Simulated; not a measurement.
Results of a calculation; reference values are marked as such.
All-electron atom: Np in [Rn] 5f5 6d1 7s1 (not the ground configuration).

Code: a radial shooting solver on a logarithmic mesh with Libxc functionals. Model: scalar-relativistic Kohn-Sham, PBEsol, spin-polarised, spherical densities, finite nucleus; open shells are filled with parallel spins first (spin-orbit coupling, left out, can overturn this in heavy ions); Fermi nuclear charge, rms radius 5.7436 fm.

Energy parts (Ry):
part                        energy
total                  -57482.8902
kinetic                 67806.8687
electron-nucleus      -145737.6211
Hartree                 21396.7518
exchange-correlation     -948.8896

Orbitals (lengths in bohr, moments of r in powers of bohr; <r^-3> diverges for s and p1/2):
orbital  occ.  eigenvalue (Ry)  <r^-3>       <r^4>   <1/r>
1s up       1        -8744.991       -   1.852e-07   124.9
1s down     1        -8744.990       -   1.852e-07   124.9
2s up       1        -1641.875       -  0.00002522   29.46
2s down     1        -1641.874       -  0.00002522   29.46
2p up       3        -1360.090   49710  0.00002317   24.49
2p down     3        -1360.088   49710  0.00002317   24.49
3s up       1        -415.8298       -   0.0008890   10.85
3s down     1        -415.7989       -   0.0008890   10.85
3p up       3        -337.7714   12110    0.001067   9.456
3p down     3        -337.7393   12110    0.001067   9.456
3d up       5        -270.8852    1333   0.0008250   8.764
3d down     5        -270.8598    1333   0.0008249   8.764
4s up       1        -106.4002       -     0.01787   4.742
4s down     1        -106.3784       -     0.01788   4.741
4p up       3        -80.89404    3202     0.02493   4.162
4p down     3        -80.87507    3201     0.02492   4.162
4d up       5        -55.53033   322.0     0.03125   3.760
4d down     5        -55.50954   322.0     0.03122   3.760
4f up       7        -28.78427   72.27     0.03544   3.418
4f down     7        -28.75295   72.27     0.03534   3.418
5s up       1        -23.56909       -      0.3195   2.145
5s down     1        -23.46436       -      0.3170   2.150
5p up       3        -15.64619   764.8      0.5299   1.847
5p down     3        -15.50789   770.6      0.5246   1.853
5d up       5         -7.39486   62.59       1.094   1.531
5d down     5         -7.21999   63.28       1.082   1.538
5f up       5         -0.11148   5.590       34.29  0.9100
6s up       1         -3.46944       -       7.961  0.9102
6s down     1         -3.26908       -       8.119  0.9053
6p up       3         -1.60941   117.3       21.20  0.7121
6p down     3         -1.43544   114.1       21.96  0.7053
6d up       1         -0.11603   2.846       577.9  0.3625
7s up       1         -0.29434       -       585.3  0.3018

The highest occupied level is 5f up at -1.517 eV. Summed over all electrons, <r^2> = 96.54 bohr^2, which gives a Langevin (diamagnetic) susceptibility term of -76.5 x 10^-6 cm^3/mol. Spin moment in Bohr magnetons: 7. The electron density at the nucleus is 7.456e+06 e/bohr^3 (large components only).

The calculation behind this took 0.35 s (wall time) on one thread (processor not recorded).
